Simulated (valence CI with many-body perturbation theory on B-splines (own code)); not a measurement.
Results of a calculation; reference values are marked as such.
**A CI+MBPT run for No³⁹⁺**

The program does CI of the valence electrons with many-body perturbation theory for a frozen closed Dirac-Fock core.

Command, and the settings that its task file holds:

```sh
python run_cv.py task.json out
```

```
atom No  Z=102  mass_number=259  rms_radius_fm=5.8989
core [Kr] 4d10 4f14 5s1
valence 5s2 5p1
avg = 1
basis = S
breit = 1
cap = 10000
capref = 1200
cscale = 1
de = 0.0
dress = 0
eps = 2e-08
extrap = 1
h = 0.27
hh = 1
l2 = 3
lcore = 6
maxit = 60
n2 = 5
natural = 1
nlev = 21
nno = [3, 3, 3, 2, 1]
nroot = 26
nsp = [3, 3, 2, 1, 0]
pt2 = 1
qed = 1
rpa = 1
s1 = 1
s2 = 1
s3 = 1
screen = 1
tol = 2e-05
whole = 1
```

(1) What became of the run, and why?

Results:

(1) It gave no result: the perturbation theory needs a core of closed shells. The program said: "the core must hold closed shells only".
